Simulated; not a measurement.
Reactions of C₂H₃Br₃, SMILES `BrCC(Br)Br`.

Program: an electronic-structure code. Geometries: PBE0-D4/def2-TZVP. ΔE: electronic, gas phase. CBS: MP2 limit from def2 TZ/QZ plus the TZ coupled-cluster correction, frozen cores. This one scheme is used for every species, atoms too. For atomizations the MP2-based limit and the directly extrapolated one differ by several kJ/mol either way, and by 10 to 25 for some Ge, Se and Sn compounds, so smaller differences from it don't rank the levels. Functionals use def2-TZVPP. No spin–orbit coupling; open shells (•) take unrestricted orbitals. Spin–orbit coupling would lower the free atoms: a little for C; clearly for Br. For Br outer-core shells are correlated without core-valence functions, so the limit isn't a true one: a few kJ/mol of doubt a bond, and 10 to 20 or more in all where bonds break to atoms. Scalar relativity is left out up to krypton. One conformer a species, not always the lowest.

| reaction | ωB97X-V (eV) | PBE0-D4 (eV) | MP2/CBS(def2) (eV) | CCSD(T)/CBS(def2) (eV) |
| --- | --- | --- | --- | --- |
| `BrCC(Br)Br` → `Br[CH]Br`• + `[CH2]Br`• | 3.88 | 3.77 | 4.40 | 4.04 |
| `BrCC(Br)Br` → `BrC(Br)Br` + `[CH2]` (triplet) | 4.97 | 4.83 | 5.03 | 4.89 |
| `BrCC(Br)Br` + H₂ → `CBr` + `BrCBr` | -0.57 | -0.55 | -0.34 | -0.47 |
| `BrCC(Br)Br` + H₂ → `CC(Br)Br` + HBr | -0.86 | -0.86 | -0.72 | -0.81 |
| `BrCC(Br)Br` → 3 Br• + 2 C• + 3 H• | 26.43 | 26.85 | 27.54 | 26.69 |
| `BrCC(Br)Br` + HCl → `ClCBr` + `BrCBr` | 0.43 | 0.44 | 0.59 | 0.53 |
| `BrCC(Br)Br` + HCl → `ClC(Br)Br` + `CBr` | 0.54 | 0.54 | 0.64 | 0.61 |
| `BrCC(Br)Br` + HBr → `BrC(Br)Br` + `CBr` | 0.50 | 0.50 | 0.54 | 0.54 |
| `BrCC(Br)Br` + H₂ → `BrCCBr` + HBr | -0.97 | -0.97 | -0.79 | -0.91 |
| `BrCC(Br)Br` → `CC(Br)(Br)Br` | 0.21 | 0.20 | 0.11 | 0.17 |

Largest T1 diagnostic: 0.014, for `[CH2]Br`•.

Wall-clock times of runs on species here (2 to 8 atoms): PBE0-D4/def2-TZVPP single point (15 runs), 0.05 to 13 s each on 2 to 4 threads; PBE0-D4/def2-TZVP vibrational analysis (14 runs), 0.15 s to 1.9 min each on 2 to 4 threads, plus one NVIDIA H100 GPU for 2 of the runs. They ran on various AMD EPYC and Arm Neoverse processors (where recorded). Some hosts and some GPUs were shared with other jobs. The program was a development build.
